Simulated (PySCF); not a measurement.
Ground-state electric properties of a mixed set of molecules.

All values: B3LYP/def2-SVPD (PySCF) at GFN2-xTB geometries, gas phase, one conformer each. Core orbitals are frozen in the response; Δα² is half the sum of the squared differences of the principal polarisabilities. Dipoles and anisotropies that the point group forbids are given as zero.

Question: Rank by HOMO–LUMO gap, lowest first.
A. `OC[C@@H]1COC1=S`
B. `O1C[Si@@H](O)O[SiH2]C1`
C. `O=C(CO[SiH3])[SiH2]O`
D. `C([C@]1(C(=C1Cl)F)F)#N`
E. `c1cc(F)ccc1F`
F. `C(=C)O[Si@H](O)O[SiH3]`

Answer: A (4.78 eV), C (5.12 eV), E (5.96 eV), B (6.32 eV), F (6.59 eV), D (7.27 eV).

Question: Rank by dipole moment, highest first.
A. `N#C[C@@]1(F)C(F)=C1Cl`
B. `[OH:1][Si@@H:2]1[CH2:3][O:4][CH2:5][SiH2:6][O:7]1` with H–O1–Si2–C3 151°, O1–Si2–C3–O4 -100°, Si2–C3–O4–C5 -65°, C3–O4–C5–Si6 78°, O4–C5–Si6–O7 -42°
C. `[O:1]=[C:2]([CH2:3][O:4][SiH3:5])[SiH2:6][OH:7]` with O1–C2–C3–O4 0°, C2–C3–O4–Si5 0°, O1–C2–Si6–O7 178°, C2–Si6–O7–H 180°
D. `[N:1]#[C:2][SiH2:3][SiH2:4][CH2:5][Cl:6]` with C2–Si3–Si4–C5 -43°, Si3–Si4–C5–Cl6 -56°
E. 1,4-difluorobenzene, `c1c(ccc(c1)F)F`
F. `[CH3:1][CH2:2][CH2:3][CH2:4][NH:5][CH3:6]` with C1–C2–C3–C4 180°, C2–C3–C4–N5 177°, C3–C4–N5–C6 178°

Answer: C (4.99 D), D (4.00 D), A (3.19 D), B (1.13 D), F (0.93 D), E (0.00 D).

All values together:

| SMILES | formula | μ (D) | HOMO (eV) | LUMO (eV) | α (Å³) | Δα (Å³) | electrons | α per electron (Å³) |
| --- | --- | --- | --- | --- | --- | --- | --- | --- |
| Fc1ccc(F)cc1 | C6H4F2 | 0.00 | -7.06 | -1.10 | 9.98 | 5.82 | 58 | 0.172 |
| CCCCNC | C5H13N | 0.93 | -6.16 | 0.51 | 10.96 | 3.54 | 50 | 0.219 |
| O[Si@@H]1COC[SiH2]O1 | C2H8O3Si2 | 1.13 | -6.53 | -0.21 | 12.00 | 1.98 | 72 | 0.167 |
| CCNC(C)C | C5H13N | 0.86 | -6.04 | 0.46 | 10.89 | 2.56 | 50 | 0.218 |
| N#C[SiH2][SiH2]CCl | C2H6ClNSi2 | 4.00 | -8.22 | -1.19 | 14.21 | 1.90 | 70 | 0.203 |
| OC[C@@H]1COC1=S | C4H6O2S | 3.47 | -6.60 | -1.82 | 11.58 | 5.39 | 62 | 0.187 |
| O=C(CO[SiH3])[SiH2]O | C2H8O3Si2 | 4.99 | -7.05 | -1.93 | 12.91 | 4.83 | 72 | 0.179 |
| C=CO[Si@H](O)O[SiH3] | C2H8O3Si2 | 0.90 | -6.86 | -0.28 | 12.38 | 4.08 | 72 | 0.172 |
| N#C[C@@]1(F)C(F)=C1Cl | C4ClF2N | 3.19 | -8.72 | -1.45 | 9.58 | 3.96 | 66 | 0.145 |

Conformers: `[CH3:1][CH2:2][CH2:3][CH2:4][NH:5][CH3:6]` with C1–C2–C3–C4 180°, C2–C3–C4–N5 177°, C3–C4–N5–C6 178°; `[OH:1][Si@@H:2]1[CH2:3][O:4][CH2:5][SiH2:6][O:7]1` with H–O1–Si2–C3 151°, O1–Si2–C3–O4 -100°, Si2–C3–O4–C5 -65°, C3–O4–C5–Si6 78°, O4–C5–Si6–O7 -42°; `[CH3:1][CH2:2][NH:3][CH:4]([CH3:5])[CH3:6]` with C1–C2–N3–C4 176°, C2–N3–C4–C5 -167°; `[N:1]#[C:2][SiH2:3][SiH2:4][CH2:5][Cl:6]` with C2–Si3–Si4–C5 -43°, Si3–Si4–C5–Cl6 -56°; `[OH:1][CH2:2][C@@H:3]1[CH2:4][O:5][C:6]1=[S:7]` with H–O1–C2–C3 -67°, O1–C2–C3–C4 -74°; `[O:1]=[C:2]([CH2:3][O:4][SiH3:5])[SiH2:6][OH:7]` with O1–C2–C3–O4 0°, C2–C3–O4–Si5 0°, O1–C2–Si6–O7 178°, C2–Si6–O7–H 180°; `[CH2:1]=[CH:2][O:3][Si@H:4]([OH:5])[O:6][SiH3:7]` with C1–C2–O3–Si4 1°, C2–O3–Si4–O5 -58°, O3–Si4–O5–H -161°, O3–Si4–O6–Si7 29°.

How closely does the mean polarisability follow the number of electrons in this set?

The correlation coefficient is 0.57; α per electron runs from 0.145 to 0.219 Å³.

Run times: 9 timed runs behind this (TDDFT B3LYP/def2-SVPD; inputs of 8 to 19 atoms) needed 14 to 94 s of wall time each (median 29 s), on one thread of various AMD EPYC, Arm Neoverse and Intel Xeon processors (where recorded). Some hosts were shared with other jobs, which can slow a run.
